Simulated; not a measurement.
**Which isomer of CH3ClFSi gives these data?**

These gas-phase data were calculated for one isomer of CH3ClFSi at B3LYP-D3(BJ)/def2-SVP (harmonic, unscaled wavenumbers; equilibrium rotational constants with average atomic masses):

```
rotational constants            : 6.235, 3.283, 2.348 GHz
all wavenumbers above 1500 cm⁻¹ : 3148, 3130, 3030
dipole moment                   : 2.26 D (PBE0/def2-TZVPD)
```

Candidates:

(1) `[CH2][Si@@H](F)Cl`, a doublet
(2) `C[Si](F)Cl`, a doublet

Which candidate do the data belong to?

Candidate (2). No mode falls between 2000 and 2380 cm⁻¹, where the Si–H stretch of (1) would stand.

The same quantities for all candidates:

|  | rotational constants (GHz) | wavenumbers above 1500 cm⁻¹ | dipole (D) | E above the lowest, B3LYP-D3(BJ)/def2-SVP (kcal/mol) |
| --- | --- | --- | --- | --- |
| (1) | 6.24, 3.335, 2.44 | 3237, 3131, 2290 | 2.21 | 10.9 |
| (2) | 6.235, 3.283, 2.348 | 3148, 3130, 3030 | 2.26 | 0.0 |

Each candidate is one conformer. Open shells are spin-unrestricted. Programs: an electronic-structure code.

Time and hardware: 6 timed runs behind this (inputs of 7 atoms) needed 13 s to 2.1 min of wall time each (median 70 s), on one thread of Intel Xeon Platinum 8488C (Sapphire Rapids). The hosts were shared, and the program was a development build.
